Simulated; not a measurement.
Cost and result up the ladder for Ti(OPh)Me3 (C₉H₁₄OTi) (25 atoms). Total charge 0; singlet. Geometry: r2SCAN-D4/def2-SVP.

Cartesian coordinates in Å:
```
Ti 0.345 0.247 1.713
O 0.030 0.001 -0.025
C -0.239 -0.188 -1.327
C 0.697 0.204 -2.299
C 0.411 0.005 -3.651
C -0.798 -0.580 -4.044
C -1.726 -0.967 -3.070
C -1.455 -0.775 -1.715
H 1.637 0.659 -1.974
H 1.142 0.310 -4.405
H -1.017 -0.733 -5.104
H -2.674 -1.425 -3.368
H -2.169 -1.071 -0.941
C 2.200 1.107 2.006
H 2.394 1.106 3.096
H 2.204 2.152 1.646
H 3.006 0.549 1.498
C 0.291 -1.560 2.708
H 0.266 -1.358 3.795
H 1.202 -2.142 2.474
H -0.595 -2.158 2.431
C -1.093 1.486 2.521
H -2.087 1.003 2.482
H -1.141 2.446 1.977
H -0.831 1.682 3.578
```

The program on 4 threads of Intel Xeon Platinum 8259CL on a shared host. Times are rough, and most runs start from the orbitals of an earlier one. No level here is sound enough to serve as a yardstick. Binding counts from free atoms at the same level (Ti triplet, O triplet, C triplet, H doublet; other spins of the atoms weren't run), without zero-point energy or a counterpoise term.

The 6-31G sets use Cartesian d functions. B3LYP takes the VWN-RPA correlation.

Run but left out: HF/6-31G, PBE-QIDH/def2-TZVP (restricted singlet, unstable in another Hartree–Fock run and untested here); MP2/def2-SVP (restricted singlet, unstable towards broken spin symmetry).

```tsv
level	functions	wall time	binding energy per atom (eV)	remarks
PBE-D4/def2-SVP	241	6 s	4.69	restricted SCF unstable in HF
B3LYP-D4/6-31G	147	6.5 s	4.43	restricted SCF unstable in HF
PBE0-D4/def2-SVP	241	10 s	4.57	restricted SCF unstable in HF
PBE0-D4/def2-TZVP	439	26 s	4.52	restricted SCF unstable in HF
B97M-V/def2-TZVP	439	43 s	4.49	restricted SCF unstable in HF
```
